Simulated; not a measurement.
C2H8O2Si2 can be A, `O[Si@H]1C[Si@@H](O)C1`, or B, `O[SiH2]/C=C\[SiH2]O`.

Program: an electronic-structure code. Geometries: PBE0-D4/def2-TZVP. ΔE: electronic, gas phase. CCSD(T)/CBS is the MP2 limit (def2-TZVPP, def2-QZVPP) plus CCSD(T) − MP2 in def2-TZVPP, frozen cores. DFT in def2-TZVPP. B3LYP here is the variant with VWN-RPA as its local correlation; programs differ in this. One conformer a species, not always the lowest.

Q: Which is lower in electronic energy at CCSD(T)/CBS, and by how much? (An estimate is asked.)

A: the program gave: A, by 119.1 kJ/mol.

Q: Give E(B) − E(A) in kJ/mol with PBE-D4, HF/def2-TZVPP, r2SCAN-D4, B3LYP-D4, ωB97M-V, CCSD(T)/def2-TZVPP, PBE0-D4. (Best estimate.)

A: the program gave: PBE-D4 125.2, HF/def2-TZVPP 89.4, r2SCAN-D4 129.6, B3LYP-D4 100.9, ωB97M-V 127.7, CCSD(T)/def2-TZVPP 113.4, PBE0-D4 135.8. None reverses the order clearly.

Largest T1 diagnostic: 0.012.

In def2-TZVPP, CCSD(T) changes the Hartree–Fock value by +24.0 kJ/mol (the triples alone add −0.4 kJ/mol) and MP2 changes it by +38.8 kJ/mol. From PBE to PBE0 (25 % exact exchange), in def2-TZVPP and without D4, E(B) − E(A) moves by +10.9 kJ/mol.

Wall times of runs on species here (14 atoms): PBE-D4/def2-TZVPP single point (2 runs), 3.6 to 17 s each; PBE0-D4/def2-TZVP relaxation (2 runs), 42 to 77 s each. They ran on one NVIDIA H100 GPU, with 2 threads of AMD EPYC 7R13. The hosts and some GPUs were shared with other jobs. The program was a development build.
